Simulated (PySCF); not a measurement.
Computed with TPSSh-D3(BJ)/def2-TZVP (PySCF 2.14.0). All species are isolated molecules in the gas phase. One relaxed conformer stands for a flexible species; it need not be the lowest. Excitations are Tamm–Dancoff values on a coarser integration grid. The basis has no diffuse functions, so Rydberg states are missing or too high.

Reference species (SMILES): `[SiH2]([SiH2]C)C` (C–Si–Si–C torsion 180°) (neutral, multiplicity 1).

The S1 excitation (TDA) comes out as 6.66 eV. The HOMO–LUMO gap is 6.95 eV, the HOMO is -7.18 eV and the S1 oscillator strength comes out as 0.041.

After one change: the S1 excitation (TDA) increases by 1.18 eV; the HOMO–LUMO gap increases by 1.28 eV; the HOMO drops by 0.77 eV; the S1 oscillator strength rises by 0.062.

Q: Which change was made? The new species is one of these.
(A) `CC[SiH2][SiH3]` (C–C–Si–Si torsion 60°)
(B) `C[SiH2]C[SiH3]` (C–Si–C–Si torsion 59°)
(C) `[SiH3]CC[SiH3]` (Si–C–C–Si torsion 180°)
(D) `CC([SiH3])[SiH3]`

A: B, `C[SiH2]C[SiH3]` (C–Si–C–Si torsion 59°)
